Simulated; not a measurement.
Gas-phase electronic energies from the program, PBE0-D4/def2-TZVP geometries. CBS: MP2 limit from def2 TZ/QZ plus the TZ coupled-cluster correction, frozen cores. Functionals use def2-TZVPP. B3LYP here is the variant with VWN-RPA as its local correlation; programs differ in this. HSE06 is defined as in plane-wave codes. One conformer a species, not always the lowest.

Reaction (formal exchange of groups at a C–C bond): `BNCC=C` + `C=CCC` → `C=CC(=C)CC` + `BNC`

| level | ΔE (kcal/mol) |
| --- | --- |
| B3LYP-D4 | -5.3 |
| BHLYP-D4 | -4.6 |
| ωB97X-V | -3.9 |
| HSE06 | -4.5 |
| LC-ωPBE | -3.2 |
| RPA@PBE/def2-TZVPP | -4.3 |
| SCS-MP2/def2-TZVPP | -4.7 |
| HF/def2-QZVPP | -1.6 |

**Question.** What does CCSD(T)/CBS give? (Estimate.)

**Answer.** Computed: -4.6 kcal/mol. The listed levels differ from it by -0.7, 0.0, 0.7, 0.1, 1.4, 0.3, -0.1, 3.0 kcal/mol.

Largest T1 diagnostic among the species: 0.012.

Leaving LDA and LC-ωPBE aside and taking each functional with its dispersion term where it has one, the values, not all of them listed here, spread over 2.4 kcal/mol, from revPBE-D4 to ωB97X-V. LDA lies −1.7 kcal/mol from PBE without D4. The D4 term adds −1.5 kcal/mol with B3LYP and −0.8 kcal/mol with PBE0; it sums over pairs of atoms, weighted by their polarisabilities, and B3LYP, whose exchange is more repulsive, gets the larger term. In def2-TZVPP, CCSD(T) changes the Hartree–Fock value by −3.0 kcal/mol (the triples alone add −0.8 kcal/mol) and MP2 changes it by −4.1 kcal/mol.

CCSD(T)/CBS has its own doubt, a few kJ/mol and more with outer-core shells, so smaller differences from it don't rank the levels.

Wall-clock times of runs on species here (9 to 16 atoms): revPBE-D4/def2-TZVPP single point (4 runs), 0.75 to 2.7 s each on 2 to 4 threads, plus one NVIDIA H100 GPU for one of the runs; PBE0-D4/def2-TZVP vibrational analysis (4 runs), 28 s to 2.9 min each on 2 to 4 threads, plus one NVIDIA H100 GPU for one of the runs. They ran on various AMD EPYC and Arm Neoverse processors (where recorded). Some hosts and some GPUs were shared, and the program was a development build.
